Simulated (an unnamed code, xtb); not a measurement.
One start relaxed at several levels (xtb for GFN2-xTB, else the unnamed code in def2-SVP; the unnamed code runs unrestricted): [hexachlorodisiloxane]+ (intended: bonds 6 Cl–Si, 2 O–Si), every atom displaced at random, sigma 0.30 A.

```xyz
9

Cl    -0.3476     0.4713    -2.6846
Si    -0.7523     1.5390    -1.5020
Cl     0.9351     3.0595    -0.9132
Cl    -2.1514     1.8977     0.0270
O      0.1354    -0.1716    -0.2380
Si     0.6789    -1.3441     1.3595
Cl    -0.9706    -2.8116     0.6931
Cl     0.1702    -0.8203     2.5833
Cl     2.3022    -1.8196     0.6749
```
Charge +1, spin multiplicity 2.

PBE started from a stationary point reached with GFN2-xTB; PBE0 started from a stationary point reached with GFN2-xTB. Bonds are judged by distance (1.2 times the sum of covalent radii, 1.32 for bridging hydrogen, 1.5 where pieces are held stiffly; atoms across a flat four-ring of two O, N, S or halogen bridges, and doubly bridged s-block atoms, are not joined).

The multiplicity alone is fixed; the levels may sit in different spatial states.

```csv
level,first stationary point,lowering from it (kcal/mol),final structure,point group,Cl–Si bonds (Å),O–Si bonds (Å),lowest mode (cm⁻¹),"rough cost (core-s, shared machine)"
GFN2-xTB,very flat minimum (lowest mode 4i cm⁻¹; its symmetry is not resolved),0.0,same bonds,D3,2.004 to 2.005,1.629,4i,-
PBE,very flat minimum (lowest mode 5i cm⁻¹; its symmetry is not resolved),0.0,same bonds,D3,2.050,1.642,5i,1000 (from a pre-relaxed start)
PBE0,very flat minimum (lowest mode 8 cm⁻¹; its symmetry is not resolved),0.0,same bonds,D3d,[?],[?],8,2000 (from a pre-relaxed start)
```

Q: Estimate the withheld PBE0 entries.

A: 
- PBE0, Cl–Si bonds (Å): 2.031
- PBE0, O–Si bonds (Å): 1.627

GFN2-xTB: This xTB method has no spin polarisation; the multiplicity only sets the occupations.
PBE, PBE0: At the end point <S²> = 0.75.
